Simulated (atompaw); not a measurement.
# Plane-wave convergence, PAW (atompaw) potential for Pa (Z = 91)

* Element: protactinium
* Generator: atompaw 4.2.0.5
* Type: PAW
* Functional: LDA (PW92)
* Relativity: scalar-relativistic
* Frozen core: [Xe] 4f14 5d10
* Valence charge: 13
* Reference configuration: 5f2 6s2 6p6 6d1 7s1 7p1
* Partial waves: 6s (bound): rc 2.20 bohr; 7s (bound): rc 2.35 bohr; 6p (bound): rc 2.10 bohr; 7p (bound): rc 2.80 bohr; 6d (bound): rc 3.00 bohr; 6d channel at 3.4 Ry: rc 3.00 bohr; 5f (bound): rc 3.00 bohr; 5f channel at 0.2 Ry: rc 2.00 bohr
* Local potential: ultrasoft scheme with l = 4 at 1 Ry, radius 2.80 bohr
* Core correction: smooth core density matched at 2.55 bohr
* Augmentation charge: sinc compensation charge, radius 2.30 bohr; PAW radius 3.00 bohr; waves and projectors: custom rrkj vanderbiltortho

The pseudo-atom Hamiltonian at the reference potential is diagonalised in spherical Bessel functions j_l(qr) that vanish at 20 bohr, with q² up to the cutoff. All-electron valence levels (Ry): 6s -3.4740, 7s -0.3796, 6p -1.7541, 7p -0.1378, 6d -0.2610, 5f -0.2805.

Task: How do the lowest levels (Ry) of each channel move with the cutoff, and are there ghosts?

Result:

```tsv
cutoff (Ry)	s #1	s #2	p #1	p #2	p #3	d #1	d #2	f #1	f #2	Σ f·Δε (mRy)
8	-3.4609	-0.3692	-1.7198	-0.1213	0.0305	-0.2560	0.0193	-0.2203	0.0711	384.8
10	-3.4715	-0.3749	-1.7356	-0.1275	0.0282	-0.2604	0.0191	-0.2616	0.0708	169.4
12	-3.4736	-0.3777	-1.7463	-0.1335	0.0260	-0.2609	0.0190	-0.2762	0.0706	62.9
15	-3.4737	-0.3790	-1.7528	-0.1374	0.0246	-0.2609	0.0190	-0.2803	0.0705	10.1
18	-3.4738	-0.3795	-1.7538	-0.1377	0.0245	-0.2610	0.0190	-0.2804	0.0705	3.0
21	-3.4739	-0.3796	-1.7540	-0.1377	0.0245	-0.2610	0.0190	-0.2804	0.0704	1.4
25	-3.4739	-0.3796	-1.7540	-0.1378	0.0245	-0.2610	0.0190	-0.2805	0.0703	1.0
30	-3.4740	-0.3796	-1.7540	-0.1378	0.0245	-0.2610	0.0190	-0.2805	0.0703	0.6
35	-3.4740	-0.3796	-1.7541	-0.1378	0.0245	-0.2610	0.0190	-0.2805	0.0703	0.3
40	-3.4740	-0.3796	-1.7541	-0.1378	0.0244	-0.2610	0.0190	-0.2805	0.0703	0.2
400	-3.4740	-0.3796	-1.7541	-0.1378	0.0244	-0.2610	0.0190	-0.2805	0.0703	0.0
```

Result: no extra level below or beside the all-electron valence levels (s, p, d, f tested); 10 mRy is reached at 18 Ry and 1 mRy at 30 Ry.

The atompaw run behind this took 9.8 s on one thread (processor not recorded).
